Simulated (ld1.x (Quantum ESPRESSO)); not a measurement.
hydrogen (H): ultrasoft pseudisation with LDA (PZ), non-relativistic reference atom.

```json
{"Element": "H (Z = 1)", "Generator": "ld1.x (Quantum ESPRESSO) 7.5", "Type": "ultrasoft", "Functional": "LDA (PZ)", "Relativity": "non-relativistic", "Frozen core": "none", "Valence charge": "1", "Reference configuration": "1s1", "Partial waves": "1s (bound): rcut 0.90, rcutus 1.25 bohr; 1s channel at 1.55 Ry: rcut 0.90, rcutus 1.25 bohr; 2p channel at 0.05 Ry: rcut 0.90, rcutus 1.10 bohr; 2p channel at 1.75 Ry: rcut 0.90, rcutus 1.10 bohr", "Local potential": "all-electron potential smoothed inside 1.00 bohr (lloc = -1)", "Core correction": "none", "Augmentation charge": "PSQ, inside the norm-conserving radii"}
```

(1) Is a potential produced?

Results:

(1) No. ld1.x (Quantum ESPRESSO) 7.5 stopped with "chargeps: negative rho": the spherical valence density built from the smooth waves and the augmentation charge turned negative at some radius.

Cost: the calculation behind this lasted 0.05 s of wall time on one thread (processor not recorded).
